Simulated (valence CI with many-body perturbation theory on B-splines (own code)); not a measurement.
Questions on Ds77+

Method: relativistic CI+MBPT: five valence electrons over a frozen Dirac-Fock core [Ar] 3d10, radial functions for each j: 9 s, 9 p, 8 d, 6 f, 3 g, 1 h, with the one-electron correlation potential Σ1, the two-electron term Σ2, the three-electron term Σ3, Breit, model QED; selected CI, second order for the rest, scaled by the run's own slope (own B-spline code, finite nucleus).

No measured spectrum was set against this ion. As an estimate, large intervals hold to a few tenths of a per cent, small ones and those within an open d or f shell to about a per cent. Among the levels kept, up to 720 cm⁻¹ of a level comes from second order outside the variational space, and about a tenth of that is noise between levels of different J, which matters for small intervals.

Levels are named by their leading jj configuration (3d3/2^4 stands for four electrons in 3d with j = 3/2), which in mixed levels can hold well under half, so a name can repeat and another be missing.

Rates and lifetimes use the calculated energies. Strong lines usually hold to 10 to 20 %, long lifetimes can be off by a factor of two.

Task: What is the ground level?

Result: (4s^2 4p1/2^2 4p3/2) J=3/2, composition 49 % 4s²4p³ ²P° + 28 % 4s²4p³ ²D° + 23 % 4s²4p³ ⁴S°, g = 1.326.

Task: Where does the other parity begin?

Result: At (4s^2 4p1/2^2 4d3/2) J=3/2, 290.7 eV.

Task: What is the ionisation energy?

Result: 6281.8 eV; NIST lists 6280 ± 120 eV (theoretical).

Task: Among levels below 1416.3 eV, which E1 lines absorb most strongly from the ground level?

Result: to (4s^2 4p1/2 4p3/2 4d3/2) J=5/2 at 1.064 nm, f = 0.957; to (4s^2 4p1/2 4p3/2 4d3/2) J=3/2 at 1.060 nm, f = 0.946; to (4s 4p1/2^2 4p3/2^2) J=3/2 at 1.151 nm, f = 0.402.

Task: How well does LS coupling describe the low levels?

Result: Among the lowest 20 levels the leading LS term, summed over configurations, holds 55 % on average. For single configurations the figures are 54 % in LS and 98 % in jj coupling. Terms mix most in the J = 5/2 level at 459.9 eV, where the leading one holds 37 %.

Cost: the calculation behind this needed 60 s (wall time) on one thread of Arm Neoverse V2. The host was shared, so the time is rough.
